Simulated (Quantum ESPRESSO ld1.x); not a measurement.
All-electron atom: the mercury ion Hg45+ in [Ar] 3d10 4s2 4p5 (the NIST ground configuration). Calculated with ld1.x of Quantum ESPRESSO 7.5: non-relativistic Kohn-Sham, PBEsol, spin-unpolarised, spherical densities, point nucleus; relativity is left out, which matters for an element this heavy.

Normalised radial functions P(r) = r R(r), r in bohr:

r              4s
0.001014   0.1236
0.001143   0.1379
0.001289   0.1536
0.001453   0.1709
0.001638   0.1897
0.001847   0.2102
0.002083   0.2324
0.002348   0.2562
0.002648   0.2816
0.002985   0.3084
0.003366   0.3365
0.003795   0.3654
0.004279   0.3947
0.004825   0.4236
0.00544    0.4515
0.006133   0.4770
0.006915   0.4989
0.007797   0.5155
0.008791   0.5249
0.009912   0.5247
0.01118    0.5126
0.0126     0.4859
0.01421    0.4420
0.01602    0.3784
0.01806    0.2933
0.02036    0.1859
0.02296    0.0566
0.02589   -0.0917
0.02919   -0.2539
0.03291   -0.4213
0.0371    -0.5819
0.04183   -0.7202
0.04717   -0.8179
0.05318   -0.8556
0.05996   -0.8153
0.06761   -0.6837
0.07623   -0.4570
0.08595   -0.1450
0.0969     0.2257
0.1093     0.6104
0.1232     0.9494
0.1389     1.1755
0.1566     1.2265
0.1766     1.0611
0.1991     0.6745
0.2245     0.1079
0.2531    -0.5521
0.2854    -1.1885
0.3217    -1.6813
0.3628    -1.9403
0.409     -1.9322
0.4612    -1.6923
0.5199    -1.3100
0.5862    -0.8946
0.661     -0.5356
0.7453    -0.2782
0.8403    -0.1237
0.9474    -0.0462
1.068     -0.0143
1.204     -0.0036

4s: eigenvalue -2451.2 eV, 3 radial nodes at r = 0.0241, 0.0902, 0.229 bohr, <r> = 0.387 bohr, 90 % of the charge inside 0.544 bohr.

The run behind this took 1.3 s of wall time on one thread (processor not recorded).
